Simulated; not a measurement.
Values are calculated unless marked as measured or tabulated.
Correlation energies from several functionals, in hartree. Species: Ne3+ [He] 2s2 2p3; As29+ [He] 2s2; Zr4+ [Kr]; Be [He] 2s2. Level of theory: non-relativistic Kohn-Sham, exchange-only LDA, spin-polarised, spherical densities, point nucleus (a radial shooting solver on a logarithmic mesh with Libxc functionals). Every spin shell is full or empty, so the densities are truly spherical. Functionals are evaluated on that one density, not self-consistently.

\begin{tabular}{lrrrr}
functional & Ne3+ & As29+ & Zr4+ & Be \\ \hline
PW92 & -0.50939 & -0.47288 & -3.4728 & -0.22266 \\
VWN5 & -0.51233 & -0.47464 & -3.4885 & -0.22339 \\
Wigner & -0.28101 & -0.22114 & -1.9382 & -0.18283 \\
Chachiyo & -0.49270 & -0.46904 & -3.4264 & -0.21750 \\
PBE & -0.19843 & -0.11147 & -1.8530 & -0.084364 \\
PBEsol & -0.24054 & -0.14098 & -2.1158 & -0.10341 \\
P86 & -0.22150 & -0.28959 & -2.1120 & -0.092437 \\
PW91 & -0.22456 & -0.14852 & -2.0164 & -0.093053 \\
AM05 & -0.45550 & -0.41508 & -3.2164 & -0.19484 \\
OP (B88) & -0.22936 & -0.16771 & -1.7758 & -0.098799 \\
TPSS & -0.20392 & -0.11377 & -1.8563 & -0.085952 \\
SCAN & -0.20095 & -0.11998 & -1.8428 & -0.082807 \\
r2SCAN & -0.20240 & -0.12045 & -1.8594 & -0.082977 \\
B95 & -0.23341 & -0.20610 & -2.2725 & -0.091494 \\
\end{tabular}

Run times: 4 timed runs behind this took 0.07 to 0.18 s of wall time each, on one thread of AMD EPYC 7R43. The hosts were shared with other jobs.
